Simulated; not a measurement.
Start from `CC(N)[SeH]` and change one atom or group to get `CC(N)N[SiH3]`.

PBE0-D4/def2-TZVP geometries, multiplicity 1. Each molecule was computed in one conformer, which needn't be the lowest.

Scalar relativity is left out up to krypton. Spin–orbit coupling is left out; it splits and shifts lone-pair levels of the heavy atoms by tenths of an eV.

```json
{"property": "HOMO energy (PBE0/def2-TZVPP) / eV", "`CC(N)[SeH]`": "-6.40"}
{"property": "HOMO energy (ωB97M-V/def2-TZVPP) / eV", "`CC(N)[SeH]`": "-8.62"}
{"property": "HOMO energy (B3LYP/def2-TZVPP) / eV", "`CC(N)[SeH]`": "-6.18"}
{"property": "LUMO energy (B3LYP/def2-TZVPP) / eV", "`CC(N)[SeH]`": "-0.10"}
{"property": "LUMO energy (PBE/def2-TZVPP) / eV", "`CC(N)[SeH]`": "-0.74"}
{"property": "size of the dipole moment (B3LYP/def2-TZVPP) / D", "`CC(N)[SeH]`": "2.65"}
```

What does the change do to each property? (Best estimate.)

Computed: 
```csv
property,`CC(N)N[SiH3]`,shift
HOMO energy (PBE0/def2-TZVPP) / eV,-6.70,-0.30
HOMO energy (ωB97M-V/def2-TZVPP) / eV,-9.06,-0.44
HOMO energy (B3LYP/def2-TZVPP) / eV,-6.47,-0.29
LUMO energy (B3LYP/def2-TZVPP) / eV,0.20,0.30
LUMO energy (PBE/def2-TZVPP) / eV,-0.37,0.37
size of the dipole moment (B3LYP/def2-TZVPP) / D,1.37,-1.28
```

With PBE0 the HOMO falls by 0.30 eV and the LUMO rises by 0.29 eV, so the gap widens by about 0.59 eV. PBE moves the HOMO by -0.06 eV and ωB97M-V by -0.44 eV. Dipoles are sizes alone; their direction can turn.

Positive LUMOs are unbound, so they and the gaps depend on the basis.

B3LYP here is the variant with VWN-RPA as its local correlation; programs differ in this.

Wall-clock times of runs on species here (11 to 15 atoms): PBE0-D4/def2-TZVPP single point (2 runs), 2.3 to 4 s each; B97M-V/def2-TZVPP single point, 7.5 s; wB97M-V/def2-TZVPP single point (2 runs), 9 to 16 s each; PBE0-D4/def2-TZVP relaxation (2 runs), 22 to 63 s each; PBE0-D4/def2-TZVP vibrational analysis, 1.9 min. They ran on 4 threads of Arm Neoverse V1 or Arm Neoverse V2. The hosts were shared, so the times are rough. The program was a development build.
